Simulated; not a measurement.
Ru3C9Se2O9 (relaxed from a model of Ru3(CO)9Se2, whose bonding it doesn't keep). Charge 0, multiplicity 1. Geometry PBE-D4/def2-SVP, basis def2-TZVP.

| atom | x (Å) | y (Å) | z (Å) |
| --- | --- | --- | --- |
| Ru1 | 0.588 | 0.894 | -0.872 |
| C2 | 0.633 | 2.759 | -0.570 |
| O3 | 0.642 | 3.903 | -0.382 |
| C4 | 0.069 | 1.060 | -2.683 |
| O5 | -0.267 | 1.164 | -3.787 |
| C6 | 2.446 | 0.661 | -1.178 |
| O7 | 3.575 | 0.633 | -1.456 |
| Ru8 | -2.009 | 0.394 | 0.201 |
| C9 | -3.071 | -0.670 | 1.333 |
| O10 | -3.705 | -1.339 | 2.036 |
| C11 | -3.173 | 0.394 | -1.306 |
| O12 | -3.875 | 0.390 | -2.228 |
| C13 | -2.629 | 2.092 | 0.798 |
| O14 | -3.000 | 3.127 | 1.164 |
| Ru15 | 1.356 | -1.354 | 0.743 |
| C16 | 2.890 | -0.858 | 1.773 |
| O17 | 3.808 | -0.557 | 2.409 |
| C18 | 2.342 | -2.574 | -0.352 |
| O19 | 2.925 | -3.322 | -1.014 |
| C20 | 0.698 | -2.628 | 1.941 |
| O21 | 0.265 | -3.407 | 2.682 |
| Se22 | -0.579 | -1.398 | -0.885 |
| Se23 | 0.070 | 0.634 | 1.633 |

```
run  HOMO (eV)  LUMO (eV)
  A      -7.06      -3.29
  B      -6.89      -3.46
  C      -6.47      -4.01
  D      -6.30      -3.98
  E      -6.75      -3.73
```

In the def2 sets Ru takes a core potential; there is no spin–orbit coupling. B3LYP takes the VWN-RPA correlation. Single mean-field runs in def2-TZVP are fitted with def2-universal-jkfit.

The runs used B3LYP, PBE, PBE0, r2SCAN, r2SCANh. Estimate which is which.

A PBE0 (25 % exact exchange); B B3LYP (20 % exact exchange); C r2SCAN (0 % exact exchange); D PBE (0 % exact exchange); E r2SCANh (10 % exact exchange). Exact exchange lowers occupied and raises empty levels; among semilocal functionals meta-GGAs tend to open the gap a little, and such runs are hard to tell apart. The gap grows from 2.32 eV (PBE) to 3.77 eV (PBE0).

Cost: 5 timed runs behind this (inputs of 23 atoms) took 4.2 to 8.6 s of wall time each (median 5.5 s), on one NVIDIA H100 GPU, with 2 threads of AMD EPYC 7R13. Among them: PBE-D4/def2-TZVP single point, 4.2 s. Launch command: `dft run in.yaml --threads 2 --pin off --events-out ev --progress --plain --max-ram 22528MiB --backend cuda --devices 0, --max-vram 18GiB`. The hosts and some GPUs were shared, so the times are rough. The program was a development build.
